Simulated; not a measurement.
Values are calculated unless marked as measured or tabulated.
Fl I, configuration [Rn] 5f14 6d10 7s2 7p2 (a chosen configuration; the ground configuration is not known).

Code: a radial shooting solver on a logarithmic mesh with Libxc functionals. Model: Dirac Kohn-Sham, BLYP, spin-unpolarised, spherical densities, finite nucleus; open shells fill j = l - 1/2 first; Fermi nuclear charge, rms radius 6.1 fm (estimated from 0.836 A^(1/3) + 0.57 fm).

Energy parts (eV):
total: -1353714.95
kinetic: 1973487.05
electron-nucleus: -3786866.35
Hartree: 479570.86
exchange-correlation: -19906.51

Orbitals (lengths in bohr, moments of r in powers of bohr; <r^-3> diverges for s and p1/2; r(max) is where P^2 peaks):
orbital  occ.  eigenvalue (eV)    r(max)  <r^-3>       <r>       <r^4>
1s1/2       2        -200930.8  0.005021       -  0.009487   5.567e-08
2s1/2       2        -41184.97   0.03342       -   0.03886   6.573e-06
2p1/2       2        -40235.44   0.02144       -   0.02992   3.358e-06
2p3/2       4        -28219.74   0.03384   79460   0.04369  0.00001081
3s1/2       2        -11078.44   0.09661       -    0.1034   0.0002384
3p1/2       2        -10590.74   0.08752       -   0.09523   0.0001900
3p3/2       4        -7677.060    0.1115   21800    0.1198   0.0004402
3d3/2       4        -6890.515   0.08411    3955    0.1020   0.0002635
3d5/2       6        -6404.572   0.08989    2586    0.1085   0.0003245
4s1/2       2        -3190.296    0.2142       -    0.2219    0.004469
4p1/2       2        -2946.311    0.2081       -    0.2170    0.004261
4p3/2       4        -2111.489    0.2518    6445    0.2615    0.008741
4d3/2       4        -1727.453    0.2377    1148    0.2527    0.008217
4d5/2       6        -1595.400    0.2488   722.5    0.2644    0.009730
4f5/2       6        -1092.068    0.2028   197.8    0.2434    0.007842
4f7/2       8        -1052.991    0.2074   178.4    0.2488    0.008481
5s1/2       2        -840.5422    0.4258       -    0.4378     0.06391
5p1/2       2        -729.6418    0.4286       -    0.4436     0.06897
5p3/2       4        -487.4884    0.5100    1863    0.5302      0.1398
5d3/2       4        -324.8312    0.5254   301.8    0.5583      0.1819
5d5/2       6        -291.0004    0.5479   185.7    0.5837      0.2170
6s1/2       2        -157.8369    0.8380       -    0.8861       1.067
6p1/2       2        -116.7170    0.8755       -    0.9399       1.389
5f5/2       6         -98.1136    0.5840   38.58    0.6668      0.4353
5f7/2       8         -90.7409    0.5961   34.18    0.6826      0.4799
6p3/2       4         -64.1282     1.067   377.4     1.167       3.376
6d3/2       4         -16.8777     1.258   39.93     1.498       11.19
7s1/2       2         -13.0503     1.908       -     2.221       48.62
6d5/2       6         -12.6124     1.335   22.57     1.620       16.07
7p1/2       2          -4.8528     2.258       -     2.844       156.9
7p3/2       0          -1.4323     3.325   16.87     4.455        1111

The highest occupied level is 7p1/2 at -4.853 eV. The electron density at the nucleus is 4.197e+07 e/bohr^3. Summed over all electrons, <r^2> = 84.21 bohr^2, which gives a Langevin (diamagnetic) susceptibility term of -66.7 x 10^-6 cm^3/mol.

The calculation behind this took 0.18 s on one thread (processor not recorded).
